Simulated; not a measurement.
The numbers below are computed, except where a source is named.
All-electron atom: Pa34+ in [Kr] 4d10 4f11 (the NIST ground configuration). Level of theory: Dirac Kohn-Sham, BLYP, spin-unpolarised, spherical densities, finite nucleus; open shells fill j = l - 1/2 first; Fermi nuclear charge, rms radius 5.6995 fm (a radial shooting solver on a logarithmic mesh with Libxc functionals).

Normalised radial functions P(r) = r R(r) (large component), r in bohr:

```
   r/bohr * 4s1/2, o 4p1/2, + 4d5/2 (the largest magnitude, 2.01, reaches the edge; | marks zero, & curves that meet)
 0.001198                             +o  *
 0.001759                             +o   *
 0.002603                             + o    *
 0.003821                             +  o    *
 0.005656                             +   o   *
 0.008303                             +     o*
  0.01229                             +  *    o
  0.01804                           * |+         o
   0.0267                    *        |  +        o
   0.0392                 *           |     + o
  0.05801                        *  o |           +
  0.08517               o             |          *    +
    0.126               o             |          +    *
   0.1851                        +*   |      o
   0.2739  *   +                      |                          o
   0.4021      +*                     |                    o
    0.595                    +  *     |     o
   0.8736                            +*o
    1.293                             &
    1.898                             &
```

4s1/2: eigenvalue -2377.7 eV, 3 radial nodes at r = 0.0158, 0.0655, 0.176 bohr, <r> = 0.320 bohr, 90 % of the charge inside 0.456 bohr. 4p1/2: eigenvalue -2225.3 eV, 2 radial nodes at r = 0.0542, 0.167 bohr, <r> = 0.317 bohr, 90 % of the charge inside 0.458 bohr. 4d5/2: eigenvalue -1707.0 eV, 1 radial node at r = 0.168 bohr, <r> = 0.352 bohr, 90 % of the charge inside 0.517 bohr.

Timing: the run behind this took 0.13 s of wall time on one thread (processor not recorded).
